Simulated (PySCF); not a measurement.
Orbital energies and ionisation energy

Species: C₃H₁₃PSi₃.
SMILES with atom numbers: `[SiH3:1][P:2]([SiH3:3])[SiH2:4][CH:5]1[CH2:6][CH2:7]1` (hydrogens: H8, H9, H10 on Si1; H11, H12, H13 on Si3; H14, H15 on Si4; H16 on C5; H17, H18 on C6; H19, H20 on C7)

Cartesian coordinates in Å at the PBE0-D3(BJ)/def2-SVP level; atoms count from 1:
```
atom  x, y, z in Å
Si1    1.7911    1.1706    0.7311
P2     1.7376   -0.3653   -0.9214
Si3    2.5738   -2.0811    0.2816
Si4   -0.4482   -0.9261   -0.7357
C5    -1.5024    0.5721   -1.0754
C6    -2.9224    0.6341   -0.5646
C7    -1.8803    1.5048    0.0523
H8     1.2674    2.4675    0.2095
H9     0.9963    0.7713    1.9357
H10    3.2172    1.3516    1.1424
H11    4.0439   -1.8756    0.4480
H12    2.3358   -3.3441   -0.4809
H13    1.9479   -2.2098    1.6357
H14   -0.6962   -2.0252   -1.7192
H15   -0.7838   -1.4299    0.6373
H16   -1.3265    1.0530   -2.0445
H17   -3.3050   -0.2089    0.0196
H18   -3.6706    1.0976   -1.2136
H19   -1.5422    1.2631    1.0650
H20   -1.9010    2.5762   -0.1635
```

Level: CAM-B3LYP/def2-SVPD (PySCF). Frontier orbitals with their largest atomic shares (Löwdin; up to four atoms above 4 %):

| orbital | ε (eV) | main atoms |
| --- | --- | --- |
| HOMO−3 | -10.04 | C7 25 %, C5 19 %, P2 11 %, C6 10 % |
| HOMO−2 | -9.62 | P2 25 %, Si1 16 %, Si4 11 %, H14 8 % |
| HOMO−1 | -9.28 | P2 26 %, Si4 13 %, C5 13 %, C6 13 % |
| HOMO | -8.37 | ? |
| LUMO | 0.89 | Si3 21 %, P2 20 %, Si4 16 %, H11 7 % |
| LUMO+1 | 0.92 | Si1 28 %, P2 20 %, H9 10 %, Si3 8 % |
| LUMO+2 | 1.01 | Si1 19 %, P2 19 %, Si3 12 %, Si4 10 % |

Question: What vertical ionisation energy does ΔSCF give, and how far is −ε(HOMO) from it?

Answer: ΔSCF: 8.88 eV (857 kJ/mol; threshold wavelength 140 nm); ⟨S²⟩ of the doublet left behind is 0.755, against 0.75 for a pure doublet. −ε(HOMO) is 8.37 eV, 0.51 eV below it. For the exact functional −ε(HOMO) would equal the first vertical ionisation energy; CAM-B3LYP (range-separated hybrid) falls short of its own ΔSCF value by 6 %.

Question: On which atoms does the HOMO lie?

Answer: P2 (three-coordinate phosphorus) 61 %, Si4 (SiH2 silicon) 9 %, Si1 (SiH3 silicon) 9 %, Si3 (SiH3 silicon) 8 %, so more than half of it is on one atom. The HOMO−1 lies 0.91 eV lower.

Question: What total energies stand behind the ΔSCF value?

Answer: E(N) = -1331.44255 Eh and E(N − 1) = -1331.11604 Eh at the same geometry, 0.32651 Eh apart.

Question: Shift the occupied levels rigidly so that −ε(HOMO) equals the ΔSCF value. What binding energies result?

Answer: The shift is +0.51 eV: HOMO 8.88, HOMO−1 9.79, HOMO−2 10.13, HOMO−3 10.55 eV. A rigid shift is only a rough guide to the deeper ionisations.

Question: What kinetic energy would electrons from this vertical process carry with He I light (21.218 eV)?

Answer: 21.22 − 8.88 = 12.34 eV.

Geometry: PBE0-D3(BJ)/def2-SVP, one conformer, isolated molecule.

The run behind these numbers computed excited states and ΔSCF ions as well. Time: 3.2 min of wall time; peak memory 1.3 GiB. Hardware: one thread of an Intel Xeon 6975P-C, no GPU (shared host).
